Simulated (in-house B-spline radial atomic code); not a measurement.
Checks on a self-consistent run for Lr VII (Lr6+), [Xe] 4f14 5d9 5f11 6s2 6p6 10s1. Method: Dirac-Hartree-Fock, average of configuration, Fermi nucleus of rms radius 5.94651 fm. Calculated with a B-spline radial code for spherical atoms.

```tsv
orbital	q	ε (Eh)	<1/r>	<r²>	small-component weight
1s1/2	2	-5670.38929	152.528	0.00018702	0.16672
2s1/2	2	-1118.94487	39.6941	0.0026981	0.040276
2p1/2	2	-1082.96964	39.762	0.00180535	0.040565
2p3/2	4	-831.75381	25.9988	0.00295583	0.032466
3s1/2	2	-298.88382	14.2072	0.0175705	0.014049
3p1/2	2	-282.30601	14.1326	0.0155896	0.014039
3p3/2	4	-222.23836	10.4854	0.0215594	0.011667
3d3/2	4	-196.79080	10.3663	0.0159872	0.011521
3d5/2	6	-185.60677	9.72776	0.0175397	0.010972
4s1/2	2	-85.82304	6.07468	0.0797035	0.0052976
4p1/2	2	-78.01332	5.96975	0.0783828	0.0052034
4p3/2	4	-61.30686	4.75555	0.102747	0.0043452
4d3/2	4	-49.09791	4.57254	0.0996556	0.004101
4d5/2	6	-46.17101	4.34702	0.107041	0.0038962
5s1/2	2	-23.81595	2.75075	0.323	0.0018462
5p1/2	2	-20.42850	2.64163	0.341997	0.0017447
5p3/2	4	-15.98127	2.18742	0.444067	0.0014237
4f5/2	6	-30.11512	4.10879	0.0951257	0.0035343
4f7/2	8	-29.29824	4.02458	0.098457	0.0034494
5d3/2	3.6	-10.99464	1.97855	0.524068	0.0012076
5d5/2	5.4	-10.31722	1.88984	0.563411	0.0011342
5f5/2	4.7143	-4.56857	1.49567	0.871469	0.00074831
5f7/2	6.2857	-4.44883	1.4619	0.908156	0.00072085
6s1/2	2	-6.58458	1.21611	1.40392	0.00051901
6p1/2	2	-5.34368	1.12812	1.60721	0.00045969
6p3/2	4	-4.38211	0.941543	2.13013	0.00034875
10s1/2	1	-0.61470	0.158077	82.0325	2.4671e-05
```

Electron-electron repulsion V_ee = 12865.3619 hartree.

Task: What total energy follows from the eigenvalues?

Result: The eigenvalues count the repulsion twice, so E = Σqε - V_ee = -24824.363 - 12865.362 = -37689.725 hartree; the run printed -37689.725.

Task: Does the Dirac virial theorem hold?

Result: For a point nucleus E = -2c²Σq·w, with w the small-component weight. Here Σq·w = 1.0015 and c = 137.0360, so the ratio E/(-2c²Σq·w) is 1.002009; the finite nucleus accounts for the departure from 1.

Task: What diamagnetic shielding (Lamb formula) and susceptibility (Langevin formula) do the radii give?

Result: σ = (α²/3)Σq<1/r> = 972.464/(3·137.036²) = 17262 ppm, and χ = -0.79199×10⁻⁶·Σq<r²> = -93.37×10⁻⁶ cm³/mol with Σq<r²> = 117.9 bohr². Both are non-relativistic formulas without the paramagnetism of open shells; for so heavy an element the full relativistic shielding is larger by tens of per cent and can be twice as large.

The run behind this needed 1.7 s (wall time) on one thread (processor not recorded).
